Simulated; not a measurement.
Consider the silylene formation by 1,1-elimination: `C[SiH2]B(O)Cl` → `OBCl` + `C[SiH]`.

Isolated molecules relaxed with PBE0-D4/def2-TZVP; ΔE leaves out vibrations. CCSD(T)/CBS adds triple-zeta CCSD(T) − MP2 to the extrapolated MP2 energy (def2 sets, frozen cores). This one scheme is used for every species. DFT in def2-TZVPP. Each species was taken in one conformer, which may not be the lowest.

**Question.** Is it downhill or uphill in electronic energy at CCSD(T)/CBS, and by how much? (Estimate.)

**Answer.** The program gave: Uphill: ΔE = +2.17 eV.

**Question.** What do these levels give: ωB97M-V, B2PLYP, MP2/def2-TZVPP, CCSD(T)/def2-TZVPP, HF/def2-QZVPP, MP2/def2-QZVPP? (Best estimate.)

**Answer.** Computed: ωB97M-V 2.10, B2PLYP 2.08, MP2/def2-TZVPP 2.26, CCSD(T)/def2-TZVPP 2.12, HF/def2-QZVPP 1.89, MP2/def2-QZVPP 2.29 eV.

Largest T1 diagnostic among the species: 0.013.

From PBE to PBE0 (25 % exact exchange), in def2-TZVPP and without D4, ΔE moves by +0.08 eV. In def2-TZVPP, CCSD(T) changes the Hartree–Fock value by +0.22 eV (the triples alone add +0.05 eV) and MP2 changes it by +0.36 eV. The D4 term adds +0.15 eV with B3LYP and +0.09 eV with PBE0; it sums over pairs of atoms, weighted by their polarisabilities, and B3LYP, whose exchange is more repulsive, gets the larger term.

B3LYP here is the variant with VWN-RPA as its local correlation; programs differ in this.

Wall times of runs on species here (5 to 11 atoms): PBE0-D4/def2-TZVPP single point (3 runs), 0.9 to 2.5 s each on 2 to 4 threads; wB97M-V/def2-TZVPP single point (3 runs), 2.8 to 9.5 s each on 2 to 4 threads; MP2/def2-QZVPP single point, 16 s on 4 threads; CCSD(T)/def2-QZVPP single point (2 runs), 3.9 to 4.8 min each on 2 threads. The processor was Arm Neoverse V2 (where recorded). Some hosts were shared with other jobs. The program was a development build.
